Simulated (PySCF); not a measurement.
C₂H₇BO₃. Atoms are numbered in the order given.

```xyz
13

B     -0.1363     0.1461     0.3776
O     -0.0679     0.1183     1.7394
H     -0.6945     0.7388     2.1243
O      0.6670    -0.6563    -0.3705
C      1.5670    -1.5385     0.2460
H      1.0440    -2.2939     0.8558
H      2.1365    -2.0554    -0.5398
H      2.2746    -1.0067     0.9032
O     -1.0226     0.9839    -0.2306
C     -1.1112     1.0519    -1.6292
H     -1.0174     0.0579    -2.0944
H     -2.0876     1.4824    -1.8958
H     -0.3216     1.6988    -2.0480
```

Geometry: PBE0-D3(BJ)/def2-SVP. Other conformers were not sampled.

These are HF/def2-TZVP (PySCF) values and carry that method's errors.

Atomic charges (e):

```tsv
atom	meta-Löwdin	IAO	Löwdin
B1	0.72	0.79	-1.01
O2	-0.61	-0.65	0.14
H3	0.36	0.38	0.22
O4	-0.50	-0.52	0.28
C5	-0.02	-0.10	-0.27
H6	0.09	0.12	0.11
H7	0.10	0.13	0.10
H8	0.09	0.12	0.11
O9	-0.50	-0.53	0.27
C10	-0.02	-0.10	-0.27
H11	0.09	0.12	0.11
H12	0.10	0.13	0.10
H13	0.09	0.11	0.10
```

Computed Mayer and Wiberg (Löwdin basis) orders of the bonds:
```tsv
bond	Mayer	Wiberg
B1–O2	1.21	1.92
O2–H3	0.86	0.94
B1–O4	1.16	1.78
O4–C5	0.88	1.40
C5–H6	0.99	0.94
C5–H7	0.99	0.94
C5–H8	0.99	0.93
B1–O9	1.17	1.79
O9–C10	0.87	1.40
C10–H11	0.99	0.93
C10–H12	0.99	0.94
C10–H13	0.99	0.94
```
